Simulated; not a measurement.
Isolated molecules relaxed with PBE0-D4/def2-TZVP; ΔE leaves out vibrations. CCSD(T)/CBS is the MP2 limit (def2-TZVPP, def2-QZVPP) plus CCSD(T) − MP2 in def2-TZVPP, frozen cores. Functionals use def2-TZVPP. B3LYP here is the variant with VWN-RPA as its local correlation; programs differ in this. For Br, Ge outer-core shells are correlated without core-valence functions, which leaves a few kJ/mol of doubt a bond. Scalar relativity is left out up to krypton.

Reaction (redistribution): `[CH3][GeH]([F])[Br]` + `BB` → `[F][GeH2][Br]` + `BBC`

| level | ΔE (kcal/mol) |
| --- | --- |
| PBE0 | -0.3 |
| B3LYP | -0.1 |
| HF/def2-TZVPP | 0.9 |
| CCSD/def2-TZVPP | 1.6 |

(1) What does CCSD(T)/CBS give? (Estimate.)

Largest T1 diagnostic among the species: 0.012.

Results:

(1) Computed: +1.7 kcal/mol. The listed levels differ from it by -2.0, -1.8, -0.8, -0.1 kcal/mol.

At CCSD(T), def2-SVP lies −2.8 kcal/mol from the extrapolated value and def2-TZVPP −0.0 kcal/mol. Leaving LDA and LC-ωPBE aside and taking each functional with its dispersion term where it has one, the values, not all of them listed here, spread over 1.9 kcal/mol, from B97M-V to BHLYP-D4. LDA lies −0.8 kcal/mol from PBE without D4.

CCSD(T)/CBS has its own doubt, a few kJ/mol and more with outer-core shells, so smaller differences from it don't rank the levels.

Wall times of runs on species here (5 to 9 atoms): LC-wPBE/def2-TZVPP single point (2 runs), 0.8 to 1.8 s each on 2 threads; PBE0-D4/def2-TZVP vibrational analysis (4 runs), 17 s to 1.7 min each on 2 to 4 threads. They ran on Arm Neoverse V1 or Arm Neoverse V2 (where recorded). Some hosts were shared, so the times are rough. The program was a development build.
